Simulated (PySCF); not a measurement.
A series of substituents X on one scaffold: acetyl-X. Gas-phase values, no solvent. One relaxed conformer stands for each flexible species; it need not be the lowest. Strings in code marks are SMILES.

The four lowest singlet excitations (Tamm–Dancoff). Computed with PySCF with TPSSh-D3(BJ)/def2-TZVP // B3LYP-D3(BJ)/def2-TZVP. Excitations are Tamm–Dancoff values on a coarser integration grid. The basis has no diffuse functions, so Rydberg states are missing or too high.

```tsv
state	energy (eV)	wavelength (nm)	oscillator strength
S1	4.01	309	0.000
S2	5.84	212	0.000
S3	6.68	186	0.068
S4	6.85	181	0.008
```

**Question.** Name which member gives these states.
A. `CC(=O)C#N`
B. `CSC(C)=O` (C–S–C–O torsion 0°)
C. `C[C](=O)[GeH3]`
D. `CNC(C)=O` (C–N–C–O torsion 0°)

**Answer.** A, `CC(=O)C#N`
